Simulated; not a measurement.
Values are calculated unless marked as measured or tabulated.
Valence configurations of Hs (all share [Rn]). Level of theory: scalar-relativistic Kohn-Sham, SCAN, spin-unpolarised, spherical densities, finite nucleus; meta-GGA in the generalised Kohn-Sham scheme; Fermi nuclear charge, rms radius 5.97 fm (estimated from 0.836 A^(1/3) + 0.57 fm) (a radial shooting solver on a logarithmic mesh with Libxc functionals). Energies are relative to 5f14 6d6 7s2; eigenvalues in eV.

valence               E (eV)    e(5f)    e(6d)   e(7p)    e(7s)
5f14 6d6 7s2           0.000  -43.082   -5.381       -   -8.139
5f14 6d4 7s2 7p2      12.559  -50.745  -11.176  -3.113  -12.300
5f14 6d6 7s1.5 7p0.5   3.769  -44.248   -6.463  -1.432   -9.150
5f14 6d5 7s2 7p1       5.399  -46.914   -8.351  -2.076  -10.408
5f13 6d6 7s2 7p1      46.550  -52.891   -9.306  -2.138  -10.630
5f14 6d7 7s1           3.009  -41.649   -4.564       -   -7.717
5f13 6d7 7s2          40.306  -48.967   -6.222       -   -8.278
5f13 6d5.5 7s2 7p1.5  50.369  -54.814  -10.783  -2.670  -11.690
5f14 6d8               6.218  -40.427   -3.837       -        -
5f14 6d6 7s1 7p1       7.679  -45.353   -7.426  -1.927   -9.830

NIST lists [Rn] 5f14 6d6 7s2 as the ground configuration; this level of theory agrees among the configurations tried. The energies are those of spherical spin-averaged densities, not of single terms.

Run times: 10 timed runs behind this needed 0.16 to 0.21 s of wall time each (median 0.17 s), on one thread (processor not recorded).
